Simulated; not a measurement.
The beryllium ion Be+, configuration 1s1 2s1 3d1 (not the ground configuration).

Calculated with a radial shooting solver on a logarithmic mesh with Libxc functionals: non-relativistic Kohn-Sham, LDA (Slater exchange, Perdew-Wang correlation), spin-polarised, spherical densities, point nucleus; open shells are filled with parallel spins first.

Energy parts (Ry):
| part | energy |
|---|---|
| total | -18.81595 |
| kinetic | 18.72757 |
| electron-nucleus | -40.07559 |
| Hartree | 5.59330 |
| exchange-correlation | -3.06123 |

Orbitals (lengths in bohr, moments of r in powers of bohr):
orbital  occ.  eigenvalue (Ry)   <r^4>
1s up       1        -12.11561  0.1013
2s up       1         -1.74791   24.75
3d up       1         -0.35009   987.3

The highest occupied level is 3d up at -4.763 eV. Virial ratio -V/T = 2.00472. The density falls to 0.001 e/bohr^3 at r = 4.30 bohr. The electron density at the nucleus is 21.46 e/bohr^3. Spin moment in Bohr magnetons: 3. The spin density at the nucleus is 21.46 e/bohr^3 (1s 19.82, 2s 1.64), a Fermi contact field of 1.13e+03 T.

The calculation behind this took 0.06 s (wall time) on one thread (processor not recorded).
